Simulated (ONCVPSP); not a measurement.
# Logarithmic derivatives: caesium, ONCV

* Element: Cs
* Generator: ONCVPSP 4.0.1
* Type: optimised norm-conserving Vanderbilt (ONCV)
* Functional: LDA (Perdew-Wang 92)
* Relativity: scalar-relativistic
* Frozen core: [Kr] 4d10
* Valence charge: 9
* Reference configuration: 5s2 5p6 6s0.5 (charge +0.5)
* Partial waves: 5s+6s: rc 3.30 bohr, ncon 4, nbas 9, qcut 3.8 1/bohr, 2 projectors; 5p: rc 3.30 bohr, ncon 4, nbas 7, qcut 3.3 1/bohr, 1 projector; d scattering state at 0.32 Ha: rc 2.65 bohr, ncon 4, nbas 9, qcut 3 1/bohr, 3 projectors, debl 1.8 Ha; f scattering state at 0.25 Ha: rc 2.70 bohr, ncon 4, nbas 7, qcut 5.8 1/bohr, 2 projectors, debl 3.2 Ha
* Local potential: polynomial inside 1.70 bohr (lpopt 1, dvloc0 0 Ha)
* Core correction: polynomial model core, fcfact 0.3

In the d channel the program set the typed energies aside and used 0.050, 1.850, 3.650 Ha.

The phase is arctan(r·R′/R) of the radial function R(r), unwrapped; energies in Ha, scanned from -3 to 5 Ha. A pole is an energy at which the radial function vanishes at the test radius. The pseudo phase is shifted by a multiple of π to meet the all-electron one at the reference energy, and phase errors are pseudo minus all-electron; the curves can meet again beyond the range given. Levels narrower than the energy grid can be missing from the lists of poles.

Q: For each channel, where are the poles, and over which energies does the pseudopotential scatter like the atom?

A:

| channel | radius (bohr) | reference energy (Ha) | poles, all-electron | poles, pseudo | unbroken range about the reference energy with phases within 0.05 rad | phase error 1 Ha above the reference energy (rad) |
| --- | --- | --- | --- | --- | --- | --- |
| s | 3.36 | -0.15 | -1.04, 1.15, 4.38 | -1.04, 1.04, 1.68, 4.61 | below 1.2 | -0.012 |
| p | 3.36 | -0.59 | -0.48, 1.66, 4.98 | -0.48, 1.13, 2.93 | below 0.0 | -0.398 |
| d | 2.69 | 0.05 | -2.81, 0.91, 4.71 | 0.91, 4.70 | above -2.8 | -0.000 |
| f | 2.74 | 0.25 | 0.41, 2.35 | 0.41, 2.51 | below 0.5 | +0.520 |

Note: no bound ghost flagged; GHOST(+) flagged for s at 36.9 eV.

Phases in the f channel:

| E (Ha) | all-electron | pseudo |
| --- | --- | --- |
| -2.98 | 1.402 | 1.402 |
| -2.54 | 1.387 | 1.386 |
| -2.10 | 1.367 | 1.367 |
| -1.66 | 1.340 | 1.340 |
| -1.22 | 1.298 | 1.299 |
| -0.78 | 1.226 | 1.230 |
| -0.34 | 1.050 | 1.064 |
| 0.10 | -0.235 | -0.200 |
| 0.54 | -1.784 | -1.735 |
| 0.98 | -3.200 | -2.470 |
| 1.42 | -4.382 | -4.119 |
| 1.86 | -4.598 | -4.516 |
| 2.30 | -4.702 | -4.661 |
| 2.74 | -4.790 | -4.767 |
| 3.18 | -4.920 | -4.912 |
| 3.62 | -5.420 | -5.401 |
| 4.06 | -7.337 | -7.188 |
| 4.50 | -7.660 | -7.580 |
| 4.94 | -7.756 | -7.690 |

The ONCVPSP run behind this took 4.5 s of wall time on one thread (processor not recorded).
